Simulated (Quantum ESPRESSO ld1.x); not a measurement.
Values are calculated unless marked as measured or tabulated.
Problem. The mean radii <r> (bohr) of the occupied orbitals of an atom or ion are listed with their occupations. Code: ld1.x of Quantum ESPRESSO 7.5. Model: scalar-relativistic Kohn-Sham, LDA (Slater exchange, VWN5 correlation), spin-polarised, spherical densities, point nucleus.

| orbital | occ. | <r> |
|---|---|---|
| 1s down | 1 | 0.01387 |
| 1s up | 1 | 0.01387 |
| 2s up | 1 | 0.05825 |
| 2s down | 1 | 0.05824 |
| 2p up | 3 | 0.05414 |
| 2p down | 3 | 0.05413 |
| 3s up | 1 | 0.1496 |
| 3s down | 1 | 0.1496 |
| 3p up | 3 | 0.1534 |
| 3p down | 3 | 0.1533 |
| 3d up | 5 | 0.1392 |
| 3d down | 5 | 0.1391 |
| 4s up | 1 | 0.3104 |
| 4s down | 1 | 0.3106 |
| 4p up | 3 | 0.3280 |
| 4p down | 3 | 0.3282 |
| 4d up | 5 | 0.3301 |
| 4d down | 5 | 0.3305 |
| 4f up | 3 | 0.3077 |

Name the element and its charge. Open shells, if any, are filled with parallel spins first.

Solution. Z = 91, protactinium, charge +42: Pa42+ in [Kr] 4d10 4f3. The 1s radius gives Z: for a bare nucleus <r> = (2 gamma + 1)/(2Z) with gamma = sqrt(1 - (Z/c)^2), 0.01371 bohr for Z = 91, and screening makes it slightly larger (0.01387 here). The occupations add up to 49, and the charge is Z minus that.

Cost: the calculation behind this took 0.86 s of wall time on one thread (processor not recorded).
